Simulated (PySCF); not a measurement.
CH₄N, charge -1, singlet, at a GFN2-xTB geometry (a state made from the parent by changing its charge) (in this run its highest filled SCF level lies above zero, so its values depend strongly on the basis, on diffuse functions most of all). Base run: PBE/6-31G (PySCF).

PySCF was given this input:
```python
from pyscf import gto, scf, dft

mol = gto.Mole()
mol.atom = '''
    C    -0.55009148    0.13763145    0.11693591
    N     0.70591414   -0.29093378   -0.23103345
    H    -0.83922377    0.17135556    1.26181893
    H    -1.30757821   -0.53288115   -0.33122954
    H    -0.89147856    1.21833411   -0.21627359
    H     1.39743039    0.35393926    0.20130295
'''
mol.basis = '6-31g'
mol.charge = -1
mol.verbose = 4
mol.symmetry = True
mol.build()

mf = dft.RKS(mol)
mf.xc = 'pbe'
mf.kernel()
mf.analyze()
```

Variants of this job, named by their change:

```tsv
change	ΔE vs base (eV)	point group used	SCF cycles
base	0.00	Cs	10
irrep_nelec = A':12 A":6	19.77	Cs	11
irrep_nelec = A':16 A":2	11.38	Cs	12
symmetry = off	0.00	C1	10
```
